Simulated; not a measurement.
Species: Bh IV. Configuration: [Rn] 5f14 6d4.

All-electron calculation, scalar-relativistic Kohn-Sham, PBEsol, spin-unpolarised, spherical densities, finite nucleus; Fermi nuclear charge, rms radius 5.97 fm (estimated from 0.836 A^(1/3) + 0.57 fm). Program: a radial shooting solver on a logarithmic mesh with Libxc functionals.

Energy parts (Ry):
total: -82937.0148
kinetic: 105760.4471
electron-nucleus: -217248.3711
Hartree: 29781.2025
exchange-correlation: -1230.2934

Orbitals (lengths in bohr, moments of r in powers of bohr; <r^-3> diverges for s and p1/2):
| orbital | occ. | eigenvalue (Ry) | <1/r> | <r^2> | <r^-3> | <r> |
|---|---|---|---|---|---|---|
| 1s | 2 | -12483.05 | 166.8 | 0.0001650 | - | 0.01069 |
| 2s | 2 | -2486.861 | 39.40 | 0.002414 | - | 0.04484 |
| 2p | 6 | -1928.344 | 29.46 | 0.002397 | 93200 | 0.04412 |
| 3s | 2 | -658.9852 | 14.21 | 0.01560 | - | 0.1165 |
| 3p | 6 | -508.8463 | 11.50 | 0.01808 | 24040 | 0.1247 |
| 3d | 10 | -408.4355 | 10.43 | 0.01533 | 2257 | 0.1146 |
| 4s | 2 | -184.3460 | 6.228 | 0.06999 | - | 0.2490 |
| 4p | 6 | -135.6511 | 5.190 | 0.08635 | 6829 | 0.2758 |
| 4d | 10 | -97.40235 | 4.661 | 0.09310 | 600.4 | 0.2847 |
| 4f | 14 | -60.52083 | 4.313 | 0.08548 | 140.4 | 0.2720 |
| 5s | 2 | -46.79805 | 2.928 | 0.2756 | - | 0.4965 |
| 5p | 6 | -30.81450 | 2.434 | 0.3640 | 1876 | 0.5695 |
| 5d | 10 | -17.22683 | 2.064 | 0.4775 | 142.3 | 0.6490 |
| 5f | 14 | -4.77981 | 1.577 | 0.8094 | 21.59 | 0.8286 |
| 6s | 2 | -9.28768 | 1.283 | 1.231 | - | 1.051 |
| 6p | 6 | -5.31536 | 0.9873 | 1.948 | 327.7 | 1.319 |
| 6d | 4 | -2.27111 | 0.6682 | 4.094 | 13.81 | 1.896 |

The highest occupied level is 6d at -30.900 eV. The electron density at the nucleus is 2.563e+07 e/bohr^3 (large components only). Summed over all electrons, <r^2> = 52.47 bohr^2, which gives a Langevin (diamagnetic) susceptibility term of -41.6 x 10^-6 cm^3/mol. The density falls to 0.001 e/bohr^3 at r = 3.64 bohr. For comparison, the ionisation energy in NIST's Atomic Spectra Database is 37.3 eV (semi-empirical). In exact Kohn-Sham theory the highest level is minus the ionisation energy, but local and semilocal functionals leave it too shallow, through self-interaction and a potential that decays too fast; potentials with the right tail come closer.

Beside tabulated values, note that spin-unpolarised runs miss the spin-polarisation part of the exchange energy of open shells, and scalar-relativistic runs lack spin-orbit coupling.

Timing: the run behind this took 0.24 s (wall time) on one thread (processor not recorded).
